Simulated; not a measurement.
`C=CCCC(C)C` + `N[CH2][GaH2]` → `C=CN[CH2][GaH2]` + `CCC(C)C`  (substitution at a C–C bond)

Program: an electronic-structure code. Geometries: PBE0-D4/def2-TZVP. ΔE: electronic, gas phase. CBS: MP2 limit from def2 TZ/QZ plus the TZ coupled-cluster correction, frozen cores. DFT in def2-TZVPP. B3LYP here is the variant with VWN-RPA as its local correlation; programs differ in this. For Ga outer-core shells are correlated without core-valence functions, which leaves a few kJ/mol of doubt a bond. Scalar relativity is left out up to krypton. One conformer a species, not always the lowest.

`C=CCCC(C)C`:

Z-matrix (Å, degrees):
```
C
C 1 1.492
C 1 1.526 2 112.3
H 1 1.098 2 109.2 3 -120.4
H 1 1.093 2 109.3 3 123.1
C 2 1.325 1 125.2 3 -119.1
H 2 1.090 1 115.9 3 59.8
C 3 1.526 1 114.7 2 -173.8
H 3 1.097 1 108.7 2 -51.9
H 3 1.097 1 109.1 2 63.3
H 6 1.086 2 121.3 1 -0.8
H 6 1.084 2 121.7 1 179.3
C 8 1.522 3 110.3 1 173.7
C 8 1.522 3 112.3 1 -62.6
H 8 1.099 3 107.6 1 56.1
H 13 1.093 8 111.4 3 -177.8
H 13 1.093 8 111.4 3 -57.2
H 13 1.095 8 110.6 3 62.5
H 14 1.095 8 110.5 3 -59.3
H 14 1.093 8 110.9 3 -178.6
H 14 1.092 8 112.2 3 61.1
```

`N[CH2][GaH2]`:

Z-matrix (Å, degrees):
```
C
Ga 1 1.977
N 1 1.457 2 112.4
H 1 1.105 2 107.6 3 127.7
H 1 1.096 2 106.7 3 -119.7
H 2 1.575 1 119.4 3 -18.4
H 2 1.573 1 120.6 3 163.5
H 3 1.013 1 111.7 2 172.0
H 3 1.011 1 111.6 2 52.0
```

`C=CN[CH2][GaH2]`:

Z-matrix (Å, degrees):
```
C
Ga 1 2.267
C 1 1.391 2 94.3
H 1 1.088 2 83.2 3 -117.7
H 1 1.082 2 124.6 3 127.4
C 2 2.069 1 77.9 3 42.8
H 2 1.579 1 108.2 3 159.3
H 2 1.582 1 109.5 3 -67.3
N 3 1.318 1 121.0 2 -40.0
H 3 1.087 1 122.3 2 133.7
H 6 1.090 2 117.3 1 -158.1
H 6 1.096 2 110.3 1 77.4
H 9 1.006 3 119.5 1 177.7
```

`CCC(C)C`:

Cartesian coordinates in Å:
```
C -1.033 -1.449 1.069
C -0.494 -0.895 -0.239
C 0.551 0.208 -0.084
C 1.137 0.579 -1.438
C -0.012 1.441 0.609
H -1.580 -0.693 1.638
H -1.718 -2.281 0.891
H -0.222 -1.818 1.703
H -1.322 -0.511 -0.848
H -0.049 -1.713 -0.818
H 1.363 -0.192 0.540
H 1.915 1.340 -1.341
H 0.361 0.980 -2.098
H 1.577 -0.291 -1.934
H -0.374 1.219 1.615
H -0.848 1.855 0.036
H 0.749 2.221 0.697
```

| level | ΔE (kJ/mol) |
| --- | --- |
| ωB97M-V | -47.4 |
| PBE | -59.7 |
| r2SCAN | -65.8 |
| B3LYP | -41.0 |
| MP2/def2-TZVPP | -54.0 |
| SCS-MP2/def2-TZVPP | -42.5 |
| MP2/def2-QZVPP | -50.8 |
| SCS-MP2/def2-QZVPP | -39.0 |

What does CCSD(T)/CBS give? (Estimate.)

Computed: -42.7 kJ/mol. The listed levels differ from it by -4.7, -17.0, -23.1, 1.7, -11.3, 0.2, -8.1, 3.7 kJ/mol.

Largest T1 diagnostic among the species: 0.015.

From PBE to PBE0 (25 % exact exchange), in def2-TZVPP and without D4, ΔE moves by +4.6 kJ/mol. The D4 term adds −7.9 kJ/mol with B3LYP and −3.6 kJ/mol with PBE0; it sums over pairs of atoms, weighted by their polarisabilities, and B3LYP, whose exchange is more repulsive, gets the larger term. In def2-TZVPP, CCSD(T) changes the Hartree–Fock value by −33.1 kJ/mol (the triples alone add −8.1 kJ/mol) and MP2 changes it by −40.1 kJ/mol.

CCSD(T)/CBS has its own doubt, a few kJ/mol and more with outer-core shells, so smaller differences from it don't rank the levels.

Wall-clock times of runs on species here (9 to 21 atoms): PBE0-D4/def2-TZVPP single point (4 runs), 1.6 to 21 s each on 2 threads, plus one NVIDIA H100 GPU for 3 of the runs; B97M-V/def2-TZVPP single point (3 runs), 4 to 17 s each on 2 threads, plus one NVIDIA H100 GPU for 2 of the runs; wB97M-V/def2-TZVPP single point (4 runs), 3.9 to 19 s each on 2 threads, plus one NVIDIA H100 GPU for 3 of the runs; CCSD(T)/def2-TZVPP single point (4 runs), 5.5 to 34 s each on 2 threads, plus one NVIDIA H100 GPU for 3 of the runs; PBE0-D4/def2-TZVP relaxation (4 runs), 17 to 41 s each on 2 threads, plus one NVIDIA H100 GPU for 3 of the runs; PBE0-D4/def2-TZVP vibrational analysis, 60 s on 2 threads. They ran on AMD EPYC 7R13 or Intel Xeon 6975P-C. The hosts and some GPUs were shared, and the program was a development build.
